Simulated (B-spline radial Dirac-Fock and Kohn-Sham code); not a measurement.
Magnetic form factor of the 5d shell of Po¹⁵⁺

System: polonium as Po¹⁵⁺, 1s2 2s2 2p6 3s2 3p6 3d10 4s2 4p6 4d10 4f14 5s2 5p6 5d1.

The run's input, task.json:

```json
{"items": [{
  "Z": 84,
  "q": 15,
  "cfg": [[1, 0, 2], [2, 0, 2], [2, 1, 6], [3, 0, 2], [3, 1, 6], [3, 2, 10], [4, 0, 2], [4, 1, 6], [4, 2, 10], [4, 3, 14], [5, 0, 2], [5, 1, 6], [5, 2, 1]],
  "A": 209,
  "rrms": 5.5628,
  "do": ["scatter"],
  "s": [0.0, 0.07, 0.09, 0.11, 0.14, 0.17, 0.21, 0.27, 0.33, 0.41, 0.51, 0.63, 0.79, 0.98, 1.22, 1.51, 1.88, 2.33, 2.9, 3.61, 4.48, 5.57, 6.92],
  "pz": [0, 0.1, 0.14, 0.21, 0.3, 0.44, 0.63, 0.91, 1.3, 1.9, 2.8, 4.0, 5.7, 8.3, 12.0, 17.0, 25.0, 36.0, 52.0, 76.0, 110.0],
  "hv_scatter": [1000, 2000, 8047.8, 10000, 17479.3, 20000, 30000, 1000000]
}]}
```

Command: `python xray_run.py task.json out`

Calculated with a radial atomic solver, using Dirac-Fock densities. ⟨j_K⟩ is the integral of the 5d radial density with the spherical Bessel function j_K(4πsr), s = sin θ/λ.

```csv
s (Å⁻¹),⟨j0⟩,⟨j2⟩,⟨j4⟩
0,1.0000,0.0000,0.0000
0.07,0.9624,0.0149,0.0001
0.09,0.9385,0.0243,0.0002
0.11,0.9094,0.0356,0.0005
0.14,0.8568,0.0557,0.0012
0.17,0.7951,0.0786,0.0024
0.21,0.7021,0.1117,0.0053
0.27,0.5502,0.1613,0.0131
0.33,0.3981,0.2035,0.0254
0.41,0.2188,0.2379,0.0485
0.51,0.0594,0.2387,0.0827
0.63,-0.0292,0.1890,0.1180
0.79,-0.0290,0.0920,0.1335
0.98,0.0214,0.0108,0.1035
1.22,0.0468,-0.0109,0.0422
1.51,0.0261,0.0107,0.0006
```

Radial moments of the shell: ⟨r²⟩ = 1.057, ⟨r⁴⟩ = 1.579, ⟨r⁶⟩ = 3.099 in powers of bohr.
